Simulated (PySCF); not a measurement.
# How methods differ on the ionisation energy of Lr(57+)

Lr(57+) [Kr] 4d10 (1S) → Lr(58+) [Kr] 4d9 (2D), as a difference of total energies. Calculation: PySCF 2.14, in an even-tempered Gaussian basis (18 s from 8.6 bohr⁻², ratio 2.5; 14 p from 11 bohr⁻², ratio 2.5; 8 d from 11 bohr⁻², ratio 2.5; 4 f from 54 bohr⁻², ratio 2.7; 3 g from 80 bohr⁻², ratio 2.7); the spin-free X2C one-electron Hamiltonian (Gaussian nucleus). The calculations carry no spin-orbit coupling.

```json
{"method": "UHF", "ionisation energy (eV)": "3782.2"}
{"method": "B3LYP", "ionisation energy (eV)": "3782.0"}
{"method": "TPSS", "ionisation energy (eV)": "3781.3"}
```

Breit and QED terms and the two-electron picture change are absent.

The reference lies between the lowest fine-structure levels, while these numbers refer to the centres of the terms.

For comparison: 3741 ± 6 eV (theoretical estimate listed by NIST; NIST Atomic Spectra Database, ionization energies).
